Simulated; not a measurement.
# Molecular dynamics of BClH₅OP

Input file:

```yaml
crystal:
  periodic: [false, false, false]
  atoms:
    - { symbol: B, position_ang: [0.239318, 0.351196, 0.211276] }
    - { symbol: Cl, position_ang: [-0.553625, -0.682995, 2.040136] }
    - { symbol: O, position_ang: [1.5414, -0.029235, -0.011533] }
    - { symbol: H, position_ang: [1.565638, -0.867181, -0.516603] }
    - { symbol: H, position_ang: [-0.709476, 0.215242, -0.510405] }
    - { symbol: P, position_ang: [0.232723, 2.412628, 1.074015] }
    - { symbol: H, position_ang: [1.604127, 2.422832, 0.682168] }
    - { symbol: H, position_ang: [-0.31975, 2.734394, -0.203232] }
    - { symbol: H, position_ang: [-0.159056, 0.859318, 1.62798] }
basis:
  gaussian: { orbitals: "6-31G*" }
hamiltonian:
  xc: revpbe
md:
  timestep: 0.5
  n_steps: 200
  ensemble: nve
  temperature: 100.0
  initial_velocities: maxwell_boltzmann
  seed: 4648
```

Launched with:

```bash
$ dft run input.yaml --threads 1 --pin off --max-ram 2048MiB --backend cpu --events-out ev --progress --plain --runs-dir out
```

It starts at the highest image of a converged band. Of that band: The profile has 2 maxima (images 4, 6) with wells between them (image 5): this band takes more than one step, which may be the mechanism or a detour left from its start path. Neighbouring images differ by up to 2.0 eV, so the band resolves the path poorly. A vibrational analysis at the climbing image gives one clearly imaginary mode, 726i cm⁻¹: a first-order saddle point.

Output, in part (one step line in 3, the closing report, with atoms numbered from 0):

```
md step     0: t =     0.00 fs  T =   100.0 K  F+E_penalty+E_count = -24609.94298355 eV  E_kin = 0.090482 eV  conserved = -24609.85250155 eV  (27 SCF iters)
md step     3: t =     1.50 fs  T =    86.6 K  F+E_penalty+E_count = -24609.93068068 eV  E_kin = 0.078313 eV  conserved = -24609.85236801 eV  (31 SCF iters)
md step     6: t =     3.00 fs  T =    64.9 K  F+E_penalty+E_count = -24609.91091401 eV  E_kin = 0.058748 eV  conserved = -24609.85216585 eV  (30 SCF iters)
md step     9: t =     4.50 fs  T =    61.9 K  F+E_penalty+E_count = -24609.90825881 eV  E_kin = 0.056024 eV  conserved = -24609.85223499 eV  (30 SCF iters)
md step    12: t =     6.00 fs  T =    69.1 K  F+E_penalty+E_count = -24609.91494292 eV  E_kin = 0.062530 eV  conserved = -24609.85241248 eV  (29 SCF iters)
md step    15: t =     7.50 fs  T =    63.0 K  F+E_penalty+E_count = -24609.90934756 eV  E_kin = 0.056974 eV  conserved = -24609.85237341 eV  (30 SCF iters)
md step    18: t =     9.00 fs  T =    48.0 K  F+E_penalty+E_count = -24609.89565192 eV  E_kin = 0.043458 eV  conserved = -24609.85219371 eV  (28 SCF iters)
md step    21: t =    10.50 fs  T =    48.4 K  F+E_penalty+E_count = -24609.89596115 eV  E_kin = 0.043807 eV  conserved = -24609.85215463 eV  (23 SCF iters)
md step    24: t =    12.00 fs  T =    69.7 K  F+E_penalty+E_count = -24609.91536247 eV  E_kin = 0.063059 eV  conserved = -24609.85230355 eV  (29 SCF iters)
md step    27: t =    13.50 fs  T =    91.4 K  F+E_penalty+E_count = -24609.93512770 eV  E_kin = 0.082701 eV  conserved = -24609.85242650 eV  (30 SCF iters)
md step    30: t =    15.00 fs  T =    97.0 K  F+E_penalty+E_count = -24609.94008849 eV  E_kin = 0.087748 eV  conserved = -24609.85234092 eV  (29 SCF iters)
md step    33: t =    16.50 fs  T =    99.0 K  F+E_penalty+E_count = -24609.94176492 eV  E_kin = 0.089609 eV  conserved = -24609.85215609 eV  (30 SCF iters)
md step    36: t =    18.00 fs  T =   122.2 K  F+E_penalty+E_count = -24609.96276202 eV  E_kin = 0.110568 eV  conserved = -24609.85219375 eV  (30 SCF iters)
md step    39: t =    19.50 fs  T =   161.9 K  F+E_penalty+E_count = -24609.99887177 eV  E_kin = 0.146475 eV  conserved = -24609.85239698 eV  (29 SCF iters)
md step    42: t =    21.00 fs  T =   192.6 K  F+E_penalty+E_count = -24610.02666455 eV  E_kin = 0.174252 eV  conserved = -24609.85241293 eV  (28 SCF iters)
md step    45: t =    22.50 fs  T =   212.9 K  F+E_penalty+E_count = -24610.04485142 eV  E_kin = 0.192593 eV  conserved = -24609.85225887 eV  (29 SCF iters)
md step    48: t =    24.00 fs  T =   245.8 K  F+E_penalty+E_count = -24610.07452317 eV  E_kin = 0.222364 eV  conserved = -24609.85215908 eV  (29 SCF iters)
md step    51: t =    25.50 fs  T =   307.6 K  F+E_penalty+E_count = -24610.13057273 eV  E_kin = 0.278364 eV  conserved = -24609.85220862 eV  (28 SCF iters)
md step    54: t =    27.00 fs  T =   391.5 K  F+E_penalty+E_count = -24610.20665591 eV  E_kin = 0.354273 eV  conserved = -24609.85238332 eV  (28 SCF iters)
md step    57: t =    28.50 fs  T =   473.3 K  F+E_penalty+E_count = -24610.28070326 eV  E_kin = 0.428237 eV  conserved = -24609.85246588 eV  (27 SCF iters)
md step    60: t =    30.00 fs  T =   542.0 K  F+E_penalty+E_count = -24610.34277145 eV  E_kin = 0.490428 eV  conserved = -24609.85234380 eV  (27 SCF iters)
md step    63: t =    31.50 fs  T =   612.9 K  F+E_penalty+E_count = -24610.40686952 eV  E_kin = 0.554585 eV  conserved = -24609.85228434 eV  (28 SCF iters)
md step    66: t =    33.00 fs  T =   694.6 K  F+E_penalty+E_count = -24610.48084858 eV  E_kin = 0.628471 eV  conserved = -24609.85237772 eV  (28 SCF iters)
md step    69: t =    34.50 fs  T =   776.5 K  F+E_penalty+E_count = -24610.55498825 eV  E_kin = 0.702565 eV  conserved = -24609.85242333 eV  (28 SCF iters)
md step    72: t =    36.00 fs  T =   851.6 K  F+E_penalty+E_count = -24610.62302352 eV  E_kin = 0.770581 eV  conserved = -24609.85244285 eV  (27 SCF iters)
md step    75: t =    37.50 fs  T =   918.3 K  F+E_penalty+E_count = -24610.68335725 eV  E_kin = 0.830906 eV  conserved = -24609.85245144 eV  (28 SCF iters)
md step    78: t =    39.00 fs  T =   979.3 K  F+E_penalty+E_count = -24610.73847138 eV  E_kin = 0.886118 eV  conserved = -24609.85235290 eV  (28 SCF iters)
md step    81: t =    40.50 fs  T =  1048.6 K  F+E_penalty+E_count = -24610.80113924 eV  E_kin = 0.948785 eV  conserved = -24609.85235461 eV  (29 SCF iters)
md step    84: t =    42.00 fs  T =  1125.2 K  F+E_penalty+E_count = -24610.87065678 eV  E_kin = 1.018140 eV  conserved = -24609.85251701 eV  (29 SCF iters)
md step    87: t =    43.50 fs  T =  1190.4 K  F+E_penalty+E_count = -24610.92952911 eV  E_kin = 1.077069 eV  conserved = -24609.85245983 eV  (29 SCF iters)
md step    90: t =    45.00 fs  T =  1251.9 K  F+E_penalty+E_count = -24610.98498856 eV  E_kin = 1.132724 eV  conserved = -24609.85226456 eV  (29 SCF iters)
md step    93: t =    46.50 fs  T =  1336.1 K  F+E_penalty+E_count = -24611.06120544 eV  E_kin = 1.208935 eV  conserved = -24609.85227081 eV  (29 SCF iters)
md step    96: t =    48.00 fs  T =  1445.4 K  F+E_penalty+E_count = -24611.16023780 eV  E_kin = 1.307818 eV  conserved = -24609.85242025 eV  (28 SCF iters)
md step    99: t =    49.50 fs  T =  1561.0 K  F+E_penalty+E_count = -24611.26492274 eV  E_kin = 1.412381 eV  conserved = -24609.85254153 eV  (26 SCF iters)
md step   102: t =    51.00 fs  T =  1667.7 K  F+E_penalty+E_count = -24611.36149388 eV  E_kin = 1.508982 eV  conserved = -24609.85251229 eV  (29 SCF iters)
md step   105: t =    52.50 fs  T =  1771.2 K  F+E_penalty+E_count = -24611.45504820 eV  E_kin = 1.602626 eV  conserved = -24609.85242177 eV  (29 SCF iters)
md step   108: t =    54.00 fs  T =  1882.1 K  F+E_penalty+E_count = -24611.55559132 eV  E_kin = 1.703000 eV  conserved = -24609.85259090 eV  (29 SCF iters)
md step   111: t =    55.50 fs  T =  1977.1 K  F+E_penalty+E_count = -24611.64181989 eV  E_kin = 1.788929 eV  conserved = -24609.85289071 eV  (29 SCF iters)
md step   114: t =    57.00 fs  T =  2016.6 K  F+E_penalty+E_count = -24611.67752378 eV  E_kin = 1.824661 eV  conserved = -24609.85286301 eV  (29 SCF iters)
md step   117: t =    58.50 fs  T =  2002.4 K  F+E_penalty+E_count = -24611.66440081 eV  E_kin = 1.811823 eV  conserved = -24609.85257816 eV  (29 SCF iters)
md step   120: t =    60.00 fs  T =  1969.6 K  F+E_penalty+E_count = -24611.63463203 eV  E_kin = 1.782156 eV  conserved = -24609.85247555 eV  (29 SCF iters)
md step   123: t =    61.50 fs  T =  1930.9 K  F+E_penalty+E_count = -24611.59972535 eV  E_kin = 1.747135 eV  conserved = -24609.85258986 eV  (30 SCF iters)
md step   126: t =    63.00 fs  T =  1870.8 K  F+E_penalty+E_count = -24611.54535429 eV  E_kin = 1.692744 eV  conserved = -24609.85261063 eV  (30 SCF iters)
md step   129: t =    64.50 fs  T =  1786.7 K  F+E_penalty+E_count = -24611.46905717 eV  E_kin = 1.616649 eV  conserved = -24609.85240811 eV  (30 SCF iters)
md step   132: t =    66.00 fs  T =  1707.8 K  F+E_penalty+E_count = -24611.39736707 eV  E_kin = 1.545210 eV  conserved = -24609.85215741 eV  (29 SCF iters)
md step   135: t =    67.50 fs  T =  1667.9 K  F+E_penalty+E_count = -24611.36136793 eV  E_kin = 1.509184 eV  conserved = -24609.85218398 eV  (29 SCF iters)
md step   138: t =    69.00 fs  T =  1662.3 K  F+E_penalty+E_count = -24611.35650643 eV  E_kin = 1.504047 eV  conserved = -24609.85245913 eV  (29 SCF iters)
md step   141: t =    70.50 fs  T =  1653.0 K  F+E_penalty+E_count = -24611.34821055 eV  E_kin = 1.495664 eV  conserved = -24609.85254645 eV  (29 SCF iters)
md step   144: t =    72.00 fs  T =  1627.8 K  F+E_penalty+E_count = -24611.32519765 eV  E_kin = 1.472883 eV  conserved = -24609.85231422 eV  (29 SCF iters)
md step   147: t =    73.50 fs  T =  1616.9 K  F+E_penalty+E_count = -24611.31521548 eV  E_kin = 1.463047 eV  conserved = -24609.85216850 eV  (29 SCF iters)
md step   150: t =    75.00 fs  T =  1639.9 K  F+E_penalty+E_count = -24611.33613558 eV  E_kin = 1.483790 eV  conserved = -24609.85234567 eV  (29 SCF iters)
md step   153: t =    76.50 fs  T =  1674.5 K  F+E_penalty+E_count = -24611.36765117 eV  E_kin = 1.515147 eV  conserved = -24609.85250403 eV  (29 SCF iters)
md step   156: t =    78.00 fs  T =  1700.0 K  F+E_penalty+E_count = -24611.39057351 eV  E_kin = 1.538193 eV  conserved = -24609.85238054 eV  (27 SCF iters)
md step   159: t =    79.50 fs  T =  1733.6 K  F+E_penalty+E_count = -24611.42075529 eV  E_kin = 1.568628 eV  conserved = -24609.85212705 eV  (29 SCF iters)
md step   162: t =    81.00 fs  T =  1810.8 K  F+E_penalty+E_count = -24611.49052174 eV  E_kin = 1.638420 eV  conserved = -24609.85210193 eV  (29 SCF iters)
md step   165: t =    82.50 fs  T =  1934.9 K  F+E_penalty+E_count = -24611.60319812 eV  E_kin = 1.750747 eV  conserved = -24609.85245066 eV  (29 SCF iters)
md step   168: t =    84.00 fs  T =  2060.6 K  F+E_penalty+E_count = -24611.71726568 eV  E_kin = 1.864441 eV  conserved = -24609.85282491 eV  (29 SCF iters)
md step   171: t =    85.50 fs  T =  2140.2 K  F+E_penalty+E_count = -24611.78939842 eV  E_kin = 1.936522 eV  conserved = -24609.85287602 eV  (29 SCF iters)
md step   174: t =    87.00 fs  T =  2170.7 K  F+E_penalty+E_count = -24611.81686093 eV  E_kin = 1.964107 eV  conserved = -24609.85275367 eV  (29 SCF iters)
md step   177: t =    88.50 fs  T =  2172.2 K  F+E_penalty+E_count = -24611.81825287 eV  E_kin = 1.965429 eV  conserved = -24609.85282394 eV  (29 SCF iters)
md step   180: t =    90.00 fs  T =  2140.3 K  F+E_penalty+E_count = -24611.78957142 eV  E_kin = 1.936594 eV  conserved = -24609.85297710 eV  (29 SCF iters)
md step   183: t =    91.50 fs  T =  2058.5 K  F+E_penalty+E_count = -24611.71544176 eV  E_kin = 1.862573 eV  conserved = -24609.85286901 eV  (29 SCF iters)
md step   186: t =    93.00 fs  T =  1942.8 K  F+E_penalty+E_count = -24611.61034801 eV  E_kin = 1.757851 eV  conserved = -24609.85249669 eV  (29 SCF iters)
md step   189: t =    94.50 fs  T =  1844.7 K  F+E_penalty+E_count = -24611.52122683 eV  E_kin = 1.669097 eV  conserved = -24609.85212937 eV  (29 SCF iters)
md step   192: t =    96.00 fs  T =  1813.7 K  F+E_penalty+E_count = -24611.49315785 eV  E_kin = 1.641081 eV  conserved = -24609.85207729 eV  (29 SCF iters)
md step   195: t =    97.50 fs  T =  1854.7 K  F+E_penalty+E_count = -24611.53056159 eV  E_kin = 1.678188 eV  conserved = -24609.85237350 eV  (29 SCF iters)
md step   198: t =    99.00 fs  T =  1925.2 K  F+E_penalty+E_count = -24611.59463799 eV  E_kin = 1.741966 eV  conserved = -24609.85267172 eV  (29 SCF iters)
md step   200: t =   100.00 fs  T =  1966.4 K  F+E_penalty+E_count = -24611.63195800 eV  E_kin = 1.779259 eV  conserved = -24609.85269944 eV  (27 SCF iters)
Total energy: -24611.63200119 eV, -904.4607936804 hartree
Atom 0 at     0.143501    -1.185260     0.334154 Å, force    -0.431907    -0.204617    -0.682783 eV/Å
Atom 1 at    -0.578729    -1.196223     1.882435 Å, force    -0.840258     0.077791     1.386624 eV/Å
Atom 2 at     1.298279    -0.513546     0.120559 Å, force     0.653986    -0.677531    -0.651064 eV/Å
Atom 3 at     1.513478    -1.063945    -0.675223 Å, force     0.834933     1.037496    -0.190024 eV/Å
Atom 4 at    -0.340338    -1.784617    -0.595012 Å, force    -0.220095    -0.239619     0.134445 eV/Å
Atom 5 at     0.360544     3.745356     1.097505 Å, force     0.271571     0.423419     0.314105 eV/Å
Atom 6 at     1.314657     3.231813     0.180331 Å, force     0.325450     0.079174    -0.305201 eV/Å
Atom 7 at    -0.010805     2.417249     1.403938 Å, force    -0.241869    -0.395918     0.333898 eV/Å
Atom 8 at     1.346071     3.825918     2.175840 Å, force    -0.351813    -0.100195    -0.340000 eV/Å
Dipole moment:     0.274362    -0.340227    -0.336251 e Å
```

The run went to its last step. The conserved energy stayed within 0.053 meV per atom of its start (net change -0.022 meV per atom), so the integration is sound. The kinetic energy rose, since the run started high on the potential surface and went downhill. It ends in pieces (BClH2O + H3P), so much of that is their flight and rotation, not heat. A run of 0.1 ps of so small a system gives no equilibrium averages. The orbitals stay closed-shell, which can raise the energy where a bond breaks towards radicals; this wasn't checked here.

Between its relaxed ends the band would form B1–P6, Cl2–H9 and break B1–Cl2, P6–H9. These pairs go: B1–P6 2.23 → 4.99 Å, Cl2–H9 1.64 → 5.39 Å, B1–Cl2 2.25 → 1.71 Å, P6–H9 1.70 → 1.46 Å. In the last frame they stand as before the step (other bonds may differ from the relaxed reactants and products). It ends as BClH2O + H3P. Pairs count as bonded within 1.25 times the sum of covalent radii (0.12 Å more for H–H).

Last frame:

```xyz
9
Properties=species:S:1:pos:R:3
B 0.143 -1.185 0.334
Cl -0.579 -1.196 1.882
O 1.298 -0.513 0.121
H 1.514 -1.064 -0.675
H -0.340 -1.785 -0.595
P 0.360 3.745 1.097
H 1.315 3.232 0.180
H -0.011 2.417 1.404
H 1.346 3.826 2.176
```

The run took 13 min on 1 thread of Arm Neoverse N1, on a shared host, peak memory 0.13 GiB.
